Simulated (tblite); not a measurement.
Problem. Write Cartesian coordinates for InChI=1S/C5H5F3O/c6-4(5(7)8)2-1-3-9/h1,4-5H,2H2/t4-/m1/s1 as optimised with GFN2-xTB.

Solution. 
```xyz
14
C5H5F3O angstrom
O      3.1201    1.3900   -1.6661
C      2.4944    0.8380   -0.8574
C      1.8181    0.2304    0.0630
C      0.3693    0.4986    0.3713
C     -0.5099   -0.6807   -0.0522
F     -0.2101   -1.7930    0.7006
C     -2.0074   -0.3878    0.1175
F     -2.4466    0.3392   -0.9350
F     -2.2565    0.3507    1.2198
H      2.2999   -0.5568    0.6204
H      0.2440    0.6516    1.4457
H      0.0227    1.3880   -0.1556
H     -0.3343   -0.9582   -1.0998
H     -2.6045   -1.3103    0.1808
```

Orientation and origin are arbitrary. Atoms count from 1 in this order. The C–C distances run from 1.294 Å (C2=C3, drawn double) to 1.535 Å (C5–C7, drawn single), a spread of 0.241 Å. Of the pairs four or more bonds apart, F9···H11 is among the closest relative to their van der Waals radii: 2.53 Å, 95 % of the sum of Bondi's values. The C–F distances run from 1.350 Å (C7–F9, drawn single) to 1.376 Å (C5–F6, drawn single), a spread of 0.026 Å.

Bonds between heavy atoms (Å): O1=C2 1.162, C2=C3 1.294, C3–C4 1.505, C4–C5 1.531, C5–F6 1.376, C5–C7 1.535, C7–F8 1.353, C7–F9 1.350.

Structure optimised with GFN2-xTB, isolated species.

Point group: C1 (no symmetry element, even within 0.4 Å). Its GFN2-xTB frequencies are all real (lowest 39 cm⁻¹). One conformer, not necessarily the lowest (C2–C3–C4–C5 110°, C3–C4–C5–F6 65°, C4–C5–C7–F8 81°).

All values are computed, not measured.

Wall time of the runs with 14 atoms in the input: GFN2-xTB geometry optimisation, 0.61 s; GFN2-xTB harmonic vibrations run, 0.61 s. They ran on one thread of Arm Neoverse N1. The times give a sense of scale, and aren't a controlled comparison. The hosts were shared, so the times are rough.
